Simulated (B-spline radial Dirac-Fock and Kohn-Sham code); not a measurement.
Scattering functions of Np¹¹⁺

System: Np¹¹⁺ in the configuration [Xe] 4f14 5d10 6s2 6p2.

Level of theory: configuration-average Dirac-Fock orbitals; a B-spline atomic structure program. f₀ is the Fourier transform of the spherical electron density, S the Waller-Hartree incoherent function, and s = sin θ/λ.

| s (Å⁻¹) | f₀ | S |
| --- | --- | --- |
| 0 | 82.000 | 0.000 |
| 0.05 | 81.532 | 0.456 |
| 0.1 | 80.172 | 1.729 |
| 0.15 | 78.045 | 3.579 |
| 0.2 | 75.332 | 5.723 |
| 0.25 | 72.233 | 7.936 |
| 0.3 | 68.938 | 10.088 |
| 0.35 | 65.602 | 12.134 |
| 0.4 | 62.338 | 14.080 |
| 0.45 | 59.218 | 15.947 |
| 0.5 | 56.277 | 17.757 |
| 0.6 | 50.968 | 21.244 |
| 0.7 | 46.376 | 24.562 |
| 0.8 | 42.403 | 27.698 |
| 0.9 | 38.952 | 30.637 |
| 1 | 35.928 | 33.349 |
| 1.1 | 33.245 | 35.807 |
| 1.2 | 30.831 | 38.007 |
| 1.4 | 26.623 | 41.769 |
| 1.6 | 23.106 | 44.980 |
| 1.8 | 20.245 | 47.875 |
| 2 | 18.011 | 50.544 |
| 2.5 | 14.515 | 56.408 |
| 3 | 12.453 | 61.068 |
| 3.5 | 10.680 | 64.534 |
| 4 | 9.016 | 67.117 |
| 5 | 6.515 | 70.783 |
| 6 | 5.214 | 73.332 |

f₀ starts at the number of electrons, 82, and has fallen to half at s ≈ 0.84 Å⁻¹. The sum of ⟨r²⟩ over the electrons is 25.63 bohr².

Values without a named source are computed, but for edge energies of neutral atoms, which are taken from tables.
